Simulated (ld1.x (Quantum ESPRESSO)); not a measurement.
**Before and after: TM potential for astatine**

ld1.x (Quantum ESPRESSO) 7.5 input, shortened:

```
&input
   title='At', zed=85., rel=1, dft='PZ', iswitch=3,
   config='[Xe] 4f14 5d10 6s1.5 6p5.5'
 /
 &inputp
   pseudotype=2, tm=.true., lloc=0,
   nlcc=.true.
 /
3
6P  2  1   5.50   0.00  1.90  1.90  0.0
5D  3  2  10.00   0.00  1.80  1.80  0.0
6S  1  0   1.50   0.00  1.50  1.50  0.0
 &test
   configts(1)='5d10 6s1.5 6p5.5'
 /
```

All-electron outer shells of the reference configuration (LDA (PZ), scalar-relativistic, ld1.x):

| shell | level (eV) | outermost node (bohr) | outermost maximum (bohr) |
| --- | --- | --- | --- |
| 5s | -187.57 | 0.43 | 0.74 |
| 5p | -117.74 | 0.46 | 0.81 |
| 5d | -40.51 | 0.49 | 0.97 |
| 6s | -20.15 | 0.93 | 1.70 |
| 6p | -7.16 | 1.07 | 2.16 |

Change: wave 6s (bound): rc 1.50 bohr becomes 6s (bound): rc 1.32 bohr.

Cutoffs: the cutoffs (Ry, on a coarse ladder) from which the occupation-weighted sum of valence levels, in a spherical-Bessel basis at the reference potential, stays within 10 and 1 mRy of its value at 400 Ry; they do not see the model core or the augmentation charge, which bear on the density cutoff. Errors are all-electron minus pseudo energies relative to the spin-unpolarised reference configuration.

How do hardness, ghosts and transferability respond?

The potential gets harder (70 Ry and 120 Ry → 110 Ry and 200 Ry); of the 9 tests that both files solve, the error grows in 5 and shrinks in 2 by more than 15 % and 0.3 meV (median size 2.2 → 3.3 meV); the range in which the s phases agree narrows (upper end 2.1 → -0.4); neither file shows a bound ghost. A smaller radius makes the pseudo-wave follow the all-electron one further in, where it bends more sharply, so more plane waves are needed.

| quantity | base | changed |
| --- | --- | --- |
| cutoff, loose | 70 Ry | 110 Ry |
| cutoff, tight | 120 Ry | 200 Ry |
| loose cutoff by channel (10 mRy a level) | p 12 Ry, d 50 Ry, s 35 Ry | p 12 Ry, d 50 Ry, s 100 Ry |
| bound ghosts | none | none |
| error for 5d10 6s2 6p5, meV [ΔE -6.45 eV] | +0.3 | -2.3 |
| error for 5d10 6s2 6p4, meV [ΔE 4.24 eV] | -6.1 | -13 |
| error for 5d10 6s2 6p3, meV [ΔE 23.21 eV] | -11 | -24 |
| error for 5d10 6s2 6p1, meV [ΔE 88.68 eV] | -17 | -43 |
| error for 5d10 6s1 6p5, meV [ΔE 17.89 eV] | -0.9 | -3.3 |
| error for 5d9 6s2 6p5, meV [ΔE 40.06 eV] | -137 | -18 |
| error for 5d10 6s2 6p5.3, meV [ΔE -8.18 eV] | +2.2 | +0.1 |
| error for 5d10 6s1.5 6p5.5 (spin-polarised), meV [ΔE -0.12 eV] | +1.3 | +1.4 |
| error for 5d10 6s2 6p5 (spin-polarised), meV [ΔE -6.56 eV] | +1.3 | -1.2 |
| s: phases at 2.04 bohr within 0.05 rad from the reference energy up to (Ry; the scan ends near 5) | 2.1 | -0.4 |
| p: phases at 2.04 bohr within 0.05 rad from the reference energy up to (Ry; the scan ends near 5) | 4.9 | to the end of the scan |
| d: phases at 2.04 bohr within 0.05 rad from the reference energy up to (Ry; the scan ends near 5) | 0.8 | 1.1 |

Timing: of two timed runs behind this, the shorter needed 1.8 s of wall time and the longer 2.7 s, on one thread (processor not recorded).
